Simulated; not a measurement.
Neutral lithium, configuration [He] 3d1 (not the ground configuration). Calculated with a radial shooting solver on a logarithmic mesh with Libxc functionals: scalar-relativistic Kohn-Sham, PBE, spin-polarised, spherical densities, finite nucleus; open shells are filled with parallel spins first; Fermi nuclear charge, rms radius 2.444 fm.

Normalised radial functions P(r) = r R(r), r in bohr:

r	1s up	3d up
0.02705	0.2329	0.0000
0.03439	0.2896	0.0000
0.04372	0.3579	0.0000
0.05557	0.4390	0.0000
0.07065	0.5335	0.0000
0.08981	0.6404	0.0000
0.1142	0.7573	0.0000
0.1451	0.8787	0.0000
0.1845	0.9957	0.0001
0.2346	1.0955	0.0001
0.2982	1.1622	0.0003
0.3791	1.1790	0.0005
0.4819	1.1321	0.0010
0.6126	1.0162	0.0019
0.785	0.8330	0.0036
0.998	0.6194	0.0066
1.269	0.4060	0.0119
1.613	0.2270	0.0208
2.05	0.1036	0.0354
2.606	0.0364	0.0585
3.313	0.0092	0.0966
4.212	0.0016	0.1561
5.355	0.0002	0.2306
6.807	0.0000	0.3044
8.653	0.0000	0.3507
11	0.0000	0.3214
13.98	0.0000	0.2148
17.78	0.0000	0.1107
22.6	0.0000	0.0410
28.73	0.0000	0.0098

1s up: eigenvalue -57.339 eV, 0 radial nodes, <r> = 0.579 bohr, 90 % of the charge inside 1.05 bohr. 3d up: eigenvalue -0.801 eV, 0 radial nodes, <r> = 10.1 bohr, 90 % of the charge inside 14.7 bohr.

The calculation behind this needed 0.4 s of wall time on one thread (processor not recorded).
